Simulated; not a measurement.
Mg4+, configuration [He] 2s2 2p4 (the NIST ground configuration).

All-electron calculation, non-relativistic Kohn-Sham, revTPSS, spin-polarised, spherical densities, point nucleus; open shells are filled with parallel spins first; meta-GGA in the generalised Kohn-Sham scheme. Program: a radial shooting solver on a logarithmic mesh with Libxc functionals.

Energy parts (hartree):
total: -192.18929
kinetic: 191.93097
electron-nucleus: -435.61977
Hartree: 65.61904
exchange-correlation: -14.11953

Orbitals (lengths in bohr, moments of r in powers of bohr; <r^-3> diverges for s and p1/2):
| orbital | occ. | eigenvalue (hartree) | <r^-3> | <r> |
|---|---|---|---|---|
| 1s up | 1 | -50.14422 | - | 0.1307 |
| 1s down | 1 | -50.03794 | - | 0.1304 |
| 2s up | 1 | -6.04343 | - | 0.6452 |
| 2s down | 1 | -5.80046 | - | 0.6539 |
| 2p up | 3 | -4.84678 | 31.20 | 0.6022 |
| 2p down | 1 | -4.58213 | 30.18 | 0.6154 |
| 3s up | 0 | -1.68917 | - | 1.885 |

The highest occupied level is 2p down at -124.69 eV. Summed over all electrons, <r^2> = 2.869 bohr^2, which gives a Langevin (diamagnetic) susceptibility term of -2.27 x 10^-6 cm^3/mol. For comparison, the ionisation energy in NIST's Atomic Spectra Database is 141.33 eV (semi-empirical). In exact Kohn-Sham theory the highest level is minus the ionisation energy, but local and semilocal functionals leave it too shallow, through self-interaction and a potential that decays too fast; potentials with the right tail come closer. Spin moment in Bohr magnetons: 2.

The calculation behind this took 0.1 s of wall time on one thread (processor not recorded).
